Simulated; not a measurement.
Results of a calculation; reference values are marked as such.
The berkelium ion Bk+, 96 electrons, occupied as [Rn] 5f9 7s1.

Level of theory: non-relativistic Kohn-Sham, PBE, spin-unpolarised, spherical densities, point nucleus; relativity is left out, which matters for an element this heavy (a radial shooting solver on a logarithmic mesh with Libxc functionals).

Energy parts (eV):
total: -791970.33
kinetic: 791818.90
electron-nucleus: -1878680.69
Hartree: 307815.33
exchange-correlation: -12923.87

Orbitals (lengths in bohr, moments of r in powers of bohr; <r^-3> diverges for s and p1/2; r(max) is where P^2 peaks; r(90%) holds 90 % of the orbital's charge):
orbital  occ.  eigenvalue (eV)   r(max)  r(90%)  <r^-3>      <r>
1s          2        -112136.9  0.01035  0.0277       -  0.01558
2s          2        -19661.03  0.05591  0.0996       -  0.06509
2p          6        -19057.21  0.04324  0.0884   33200  0.05485
3s          2        -5041.589   0.1506   0.235       -   0.1614
3p          6        -4742.737   0.1409   0.227    7603   0.1528
3d         10        -4184.379   0.1096   0.203    1392   0.1321
4s          2        -1307.516   0.3262   0.485       -   0.3411
4p          6        -1166.892   0.3224   0.488    2015   0.3396
4d         10        -903.9789   0.3091   0.491   341.3   0.3337
4f         14        -537.5337   0.2594   0.485   90.56   0.3166
5s          2        -287.3896   0.6613   0.977       -   0.6942
5p          6        -231.0911   0.6786    1.02   501.8   0.7204
5d         10        -131.7028   0.7209    1.15   71.76   0.7914
6s          2         -43.0042    1.429    2.26       -    1.583
6p          6         -27.8378    1.570    2.60   71.68    1.792
5f          9         -16.9981   0.8573    1.78   10.18    1.120
7s          1          -7.7129    3.773    6.14       -    4.266

The highest occupied level is 7s at -7.713 eV. For comparison, the ionisation energy in NIST's Atomic Spectra Database is 11.9 eV (semi-empirical). In exact Kohn-Sham theory the highest level is minus the ionisation energy, but local and semilocal functionals leave it too shallow, through self-interaction and a potential that decays too fast; potentials with the right tail come closer. Virial ratio -V/T = 2.00019. The density falls to 0.001 e/bohr^3 at r = 4.65 bohr. The electron density at the nucleus is 6.6e+05 e/bohr^3.

Beside tabulated values, note that spin-unpolarised runs miss the spin-polarisation part of the exchange energy of open shells.

Timing: the run behind this took 0.14 s of wall time on one thread (processor not recorded).
